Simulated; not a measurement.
Values are calculated unless marked as measured or tabulated.
The berkelium ion Bk85+, 12 electrons, occupied as [Ne] 3s2. Code: a radial shooting solver on a logarithmic mesh with Libxc functionals. Model: scalar-relativistic Kohn-Sham, LB94 model potential, spin-polarised, spherical densities, finite nucleus; Fermi nuclear charge, rms radius 5.82 fm (estimated from 0.836 A^(1/3) + 0.57 fm).

Unscreened Slater integrals over Kohn-Sham orbitals (eV). They are taken over the spin-up orbitals.

integral,value
"F0(3s,3s)",192.34
"F0(3s,2p)",250.32
"G1(3s,2p)",27.338
"F0(3s,2s)",248.10
"G0(3s,2s)",22.327
"F0(3s,1s)",296.43
"G0(3s,1s)",17.459
"F0(2p,2p)",504.37
"F2(2p,2p)",236.55
"F0(2p,2s)",483.92
"G1(2p,2s)",283.19
"F0(2p,1s)",692.90
"G1(2p,1s)",129.08
"F0(2s,2s)",472.81
"F0(2s,1s)",679.80
"G0(2s,1s)",75.009
"F0(1s,1s)",2088.3

Timing: the calculation behind this needed 0.13 s of wall time on one thread (processor not recorded).
